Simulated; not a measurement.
The livermorium anion Lv- inside a hard spherical wall (all orbitals vanish at R), configuration held at [Rn] 5f14 6d10 7s2 7p5 and not refilled when levels cross. Method: scalar-relativistic Kohn-Sham, LDA (Slater exchange, VWN5 correlation), spin-unpolarised, spherical densities, finite nucleus; Fermi nuclear charge, rms radius 6.12 fm (estimated from 0.836 A^(1/3) + 0.57 fm); computed with a radial shooting solver on a logarithmic mesh with Libxc functionals. Eigenvalues in eV, with the zero of energy where the potential of the charges vanishes at infinity; a dash marks a level that is unbound or too diffuse for the functional's potential to be trusted. A positive occupied level is held by the wall or, in an anion where self-interaction has pushed it up, behind a barrier. The pressure on the wall is -dE/dV.

R (bohr)  E (hartree)  kinetic (hartree)    e(6p)    e(6d)    e(7s)   e(7p)  e(7d, empty)  e(6f, empty)  pressure (GPa)
20        -51620.7154          70642.302  -88.232  -20.155  -15.397   0.298         2.801         3.306        < 0.0001
12        -51620.7144          70642.309  -88.121  -20.044  -15.290   0.389         4.750         6.403          0.0115
10        -51620.7110          70642.329  -87.894  -19.819  -15.075   0.571         5.818         8.200          0.0789
7         -51620.6624          70642.575  -86.315  -18.271  -13.637   1.876         9.596        13.503            2.28
6         -51620.5807          70642.942  -84.752  -16.756  -12.270   3.280        12.699        16.836            8.47
3         -51615.5359          70664.370  -59.599    6.488   11.407  38.244        72.497        54.140            2250
1.5       -51485.7058          71116.558   103.01   204.05   331.19  465.00        590.12        322.59          405000

Time and hardware: 7 timed runs behind this took 0.18 to 0.24 s of wall time each (median 0.2 s), on one thread (processor not recorded).
